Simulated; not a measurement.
Bonds to the group Y in Y-Sb(OH)2. All species are isolated molecules in the gas phase. Each species was relaxed from one start; no search for lower structures was made at this level. In the def2 sets, heavy atoms carry core potentials. Strings in code marks are SMILES.

Computed with PBE-D3(BJ)/def2-TZVP // B3LYP-D3(BJ)/def2-SVP. All candidates: neutral, multiplicity 1.

```json
{
 "LUMO": "-1.63 eV",
 "HOMO": "-5.97 eV",
 "vertical ionisation energy (Delta-SCF)": "8.39 eV"
}
```

Question: Which member has these values?
(A) `C=C[CH2][Sb]([OH])[OH]`
(B) `C=CC[CH2][Sb]([OH])[OH]`
(C) `[OH][Sb]([OH])[CH2]C(F)(F)F`
(D) `CCC[CH2][Sb]([OH])[OH]`

Answer: B, `C=CC[CH2][Sb]([OH])[OH]`. The others give `[OH][Sb]([OH])[CH2]C(F)(F)F`: -1.89 eV, -6.58 eV, 9.47 eV; `C=C[CH2][Sb]([OH])[OH]`: -1.80 eV, -5.69 eV, 8.30 eV; `CCC[CH2][Sb]([OH])[OH]`: -1.53 eV, -5.97 eV, 8.63 eV
